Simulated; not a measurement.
All-electron atom: Lu V in [Xe] 4f13. All-electron calculation, Dirac Kohn-Sham, LDA (Slater exchange, Perdew-Wang correlation), spin-unpolarised, spherical densities, point nucleus; open shells are shared between the two j in proportion to 2j + 1. Program: a radial shooting solver on a logarithmic mesh with Libxc functionals.

Unscreened Slater integrals over Kohn-Sham orbitals (hartree). Large and small components are both included. Empty in this configuration: 5d3/2.

F0(4f7/2,4f7/2): 1.3490
F2(4f7/2,4f7/2): 0.64031
F4(4f7/2,4f7/2): 0.40150
F6(4f7/2,4f7/2): 0.28878
F0(4f7/2,4f5/2): 1.3595
F2(4f7/2,4f5/2): 0.64560
F4(4f7/2,4f5/2): 0.40489
G2(4f7/2,4f5/2): 0.64351
G4(4f7/2,4f5/2): 0.40364
G6(4f7/2,4f5/2): 0.29036
F0(4f7/2,5p3/2): 0.80768
F2(4f7/2,5p3/2): 0.26432
G2(4f7/2,5p3/2): 0.12608
G4(4f7/2,5p3/2): 0.099565
F0(4f7/2,5p1/2): 0.85692
G4(4f7/2,5p1/2): 0.11868
F0(4f7/2,5d3/2): 0.63649
F2(4f7/2,5d3/2): 0.16195
G3(4f7/2,5d3/2): 0.060673
G5(4f7/2,5d3/2): 0.046533
F0(4f5/2,4f5/2): 1.3701
F2(4f5/2,4f5/2): 0.65110
F4(4f5/2,4f5/2): 0.40844
F0(4f5/2,5p3/2): 0.80988
F2(4f5/2,5p3/2): 0.26163
G2(4f5/2,5p3/2): 0.12231
G4(4f5/2,5p3/2): 0.097035
F0(4f5/2,5p1/2): 0.85952
G2(4f5/2,5p1/2): 0.14879
F0(4f5/2,5d3/2): 0.63762
F2(4f5/2,5d3/2): 0.15963
G1(4f5/2,5d3/2): 0.070296
G3(4f5/2,5d3/2): 0.058790
F0(5p3/2,5p3/2): 0.66584
F2(5p3/2,5p3/2): 0.36019
F0(5p3/2,5p1/2): 0.68863
G2(5p3/2,5p1/2): 0.36632
F0(5p3/2,5d3/2): 0.56518
F2(5p3/2,5d3/2): 0.28505
G1(5p3/2,5d3/2): 0.34595
G3(5p3/2,5d3/2): 0.21444
F0(5p1/2,5p1/2): 0.71492
F0(5p1/2,5d3/2): 0.57743
G1(5p1/2,5d3/2): 0.32295
F0(5d3/2,5d3/2): 0.50301
F2(5d3/2,5d3/2): 0.26704

Cost: the calculation behind this took 0.26 s on one thread of Arm Neoverse N1. The host was shared with other jobs.
